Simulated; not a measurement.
`O[Si](F)(O[SiH3])O[SiH3]` + `BN[SiH2]C` → `BN([SiH3])[SiH2]C` + `O[Si](O)(F)O[SiH3]`  (ligand exchange at the Si–O bond)

Program: an electronic-structure code. Geometries: PBE0-D4/def2-TZVP. ΔE: electronic, gas phase. CBS: MP2 limit from def2 TZ/QZ plus the TZ coupled-cluster correction, frozen cores. This one scheme is used for every species. Functionals use def2-TZVPP. One conformer a species, not always the lowest.

`O[Si](F)(O[SiH3])O[SiH3]`:

Z-matrix (Å, degrees):
```
Si
F 1 1.585
O 1 1.605 2 109.1
O 1 1.608 2 107.0 3 -120.2
O 1 1.620 2 109.7 3 118.1
Si 3 1.642 1 146.3 2 99.9
Si 4 1.640 1 147.1 2 101.3
H 5 0.957 1 119.3 2 60.7
H 6 1.484 3 110.2 1 -48.3
H 6 1.482 3 107.5 1 -168.1
H 6 1.483 3 109.8 1 72.5
H 7 1.485 4 110.0 1 43.5
H 7 1.484 4 109.9 1 -77.2
H 7 1.482 4 107.7 1 163.2
```

`BN[SiH2]C`:

```xyz
12

B    -1.427   -1.640    0.363
N    -0.126   -1.128    0.340
Si    0.351    0.535    0.599
C     0.884    1.356   -0.988
H    -1.612   -2.804    0.150
H    -2.338   -0.897    0.596
H     0.615   -1.787    0.141
H     1.487    0.552    1.561
H    -0.818    1.228    1.191
H     1.196    2.386   -0.800
H     1.726    0.827   -1.442
H     0.064    1.372   -1.710
```

`BN([SiH3])[SiH2]C`:

```xyz
15

B    -0.016   -1.864    0.099
N    -0.513   -0.549    0.149
Si   -1.702   -0.045    1.329
Si    0.109    0.613   -1.020
C     1.878    1.056   -0.654
H     0.796   -2.152   -0.741
H    -0.392   -2.690    0.882
H    -2.975    0.324    0.656
H    -1.933   -1.156    2.281
H    -1.204    1.154    2.055
H    -0.023    0.047   -2.386
H    -0.761    1.818   -0.912
H     1.972    1.486    0.346
H     2.514    0.170   -0.708
H     2.249    1.787   -1.377
```

`O[Si](O)(F)O[SiH3]`:

```xyz
11

O    -0.010    1.623    1.614
Si   -0.017    1.094    0.080
O     1.507    1.047   -0.463
F    -0.909    2.088   -0.778
O    -0.655   -0.370   -0.093
Si   -0.351   -1.942   -0.451
H    -0.834    1.928    1.997
H     2.091    1.774   -0.243
H    -1.604   -2.701   -0.218
H     0.724   -2.469    0.426
H     0.057   -2.072   -1.872
```

```csv
level,ΔE (kJ/mol)
r2SCAN,62.6
HF/def2-QZVPP,83.0
```

Question: What does CCSD(T)/CBS give? (An estimate is asked.)

Answer: Computed: +60.7 kJ/mol. The listed levels differ from it by 1.9, 22.3 kJ/mol.

Largest T1 diagnostic among the species: 0.012.

The D4 term adds −5.7 kJ/mol with B3LYP and −2.8 kJ/mol with PBE0; it sums over pairs of atoms, weighted by their polarisabilities, and B3LYP, whose exchange is more repulsive, gets the larger term. In def2-TZVPP, CCSD(T) changes the Hartree–Fock value by −21.1 kJ/mol (the triples alone add −3.4 kJ/mol) and MP2 changes it by −23.1 kJ/mol.

B3LYP here is the variant with VWN-RPA as its local correlation; programs differ in this.

CCSD(T)/CBS has its own doubt, a few kJ/mol and more with outer-core shells, so smaller differences from it don't rank the levels.

Wall times of runs on species here (11 to 15 atoms): PBE0-D4/def2-TZVPP single point (4 runs), 3 to 5 s each on 2 to 4 threads, plus one NVIDIA H100 GPU for 2 of the runs; MP2/def2-QZVPP single point (3 runs), 3.6 to 43 s each on 2 to 4 threads, plus one NVIDIA H100 GPU for 2 of the runs; CCSD(T)/def2-QZVPP single point, 17 s on one NVIDIA H100 GPU, with 2 threads; CCSD(T)/def2-TZVPP single point (4 runs), 3.9 s to 6.6 min each on 2 to 4 threads, plus one NVIDIA H100 GPU for 3 of the runs; PBE0-D4/def2-TZVP relaxation (4 runs), 17 s to 6.1 min each on 2 to 4 threads, plus one NVIDIA H100 GPU for 2 of the runs; PBE0-D4/def2-TZVP vibrational analysis (3 runs), 90 s to 3.8 min each on 2 to 4 threads, plus one NVIDIA H100 GPU for one of the runs. They ran on AMD EPYC 7R13 or Arm Neoverse V1 (where recorded). Some hosts and some GPUs were shared, so the times are rough. The program was a development build.
